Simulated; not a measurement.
Reaction (formal exchange of groups at a C–B bond): `NBCN` + `[OH][GeH2][F]` → `N[CH2][GeH]([OH])[F]` + `BN`

Gas-phase electronic energies from the program, PBE0-D4/def2-TZVP geometries. CCSD(T)/CBS is the MP2 limit (def2-TZVPP, def2-QZVPP) plus CCSD(T) − MP2 in def2-TZVPP, frozen cores. This one scheme is used for every species. Functionals use def2-TZVPP. B3LYP here is the variant with VWN-RPA as its local correlation; programs differ in this. For Ge outer-core shells are correlated without core-valence functions, which leaves a few kJ/mol of doubt a bond. Scalar relativity is left out up to krypton. One conformer a species, not always the lowest.

(1) Is it downhill or uphill in electronic energy at CCSD(T)/CBS, and by how much? (Estimate.)

(2) What do these levels give: PBE-D4, B2PLYP, PBE, PBE0, B3LYP, HF/def2-TZVPP, MP2/def2-TZVPP, SCS-MP2/def2-TZVPP, CCSD/def2-TZVPP, MP2/def2-QZVPP, HF/CBS(def2), MP2/CBS(def2)? (An estimate is asked.)

Largest T1 diagnostic among the species: 0.012.

Results:

(1) Computed: Nearly level: ΔE = -0.4 kcal/mol.

(2) Computed: PBE-D4 0.5, B2PLYP 0.2, PBE 0.9, PBE0 1.1, B3LYP 0.7, HF/def2-TZVPP 1.1, MP2/def2-TZVPP -0.7, SCS-MP2/def2-TZVPP -0.5, CCSD/def2-TZVPP -0.1, MP2/def2-QZVPP -0.6, HF/CBS(def2) 1.5, MP2/CBS(def2) -0.8 kcal/mol.

In def2-TZVPP, CCSD(T) changes the Hartree–Fock value by −1.5 kcal/mol (the triples alone add −0.2 kcal/mol) and MP2 changes it by −1.8 kcal/mol.

Wall-clock times of runs on species here (6 to 11 atoms): PBE-D4/def2-TZVPP single point (4 runs), 0.7 to 3.5 s each on 2 to 4 threads; PBE0-D4/def2-TZVP vibrational analysis (3 runs), 9 s to 2.8 min each on 2 threads. They ran on various AMD EPYC, Arm Neoverse and Intel Xeon processors (where recorded). Some hosts were shared with other jobs. The program was a development build.
